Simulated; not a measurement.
Final energies of WF4(OH) ([OH][W]([F])([F])([F])[F]) in kcal/mol relative to the state "doublet", each level at its own relaxed geometry (unnamed code in def2-TZVP with def2 ECPs; the program runs unrestricted). A star marks a level that ends at another structure (bonds, symmetry or shape) than PBE0. A few starts can't show that the lowest structure is among them.

The multiplicity alone is fixed; the levels may sit in different spatial states of the open shells.

The structure taken as zero, at PBE0/def2-TZVP with def2 ECPs:

```xyz
7

W     -0.3264    -0.2518    -0.0230
F      1.1347    -0.6720    -1.1664
F     -1.7817     0.1478     1.1009
F     -1.3491     0.1822    -1.4766
F     -0.0131    -1.7704     0.9480
O      0.7364     1.1630     0.5306
H      1.5991     1.2011     0.0866
```
Charge 0, spin multiplicity 2.

| state | ends at PBE0 as | PBE | r2SCAN | B3LYP (VWN5) | PBE0 |
|---|---|---|---|---|---|
| doublet | bonds of the start, distorted trigonal bipyramidal, trans F/F (Cs) | 0.0 | 0.0 | 0.0 | 0.0 |
| quartet | bonds of the start, five-coordinate with largest angles of 171° and 158°, trans F/F, F/O (C1) | 93.5* | 87.7* | 87.4* | 115.6 |

* quartet, PBE: same bonds, five-coordinate with largest angles of 174° and 137°, trans F/O (C1); against PBE0: O–W 2.18 against 1.90 Å; F–W 1.87/1.88/1.89/1.99 against 1.83/1.90/2.01/2.06 Å; sorted bond angles differing by up to 25°; F–W–O–H torsions 68/71/153° against 46/100/102°, perhaps another electronic state.
* quartet, r2SCAN: same bonds, five-coordinate with largest angles of 175° and 133°, trans F/O (C1); against PBE0: O–W 2.21 against 1.90 Å; F–W 1.85/1.87/1.90/1.94 against 1.83/1.90/2.01/2.06 Å; sorted bond angles differing by up to 25°; F–W–O–H torsions 7/77/143° against 46/100/102°, perhaps another electronic state.
* quartet, B3LYP (VWN5): same bonds, five-coordinate with largest angles of 175° and 131°, trans F/O (C1); against PBE0: O–W 2.25 against 1.90 Å; F–W 1.86/1.88/1.91/1.93 against 1.83/1.90/2.01/2.06 Å; sorted bond angles differing by up to 28°; F–W–O–H torsions 10/77/143° against 46/100/102°, perhaps another electronic state.

Spin–orbit coupling is left out, which matters for heavy atoms.
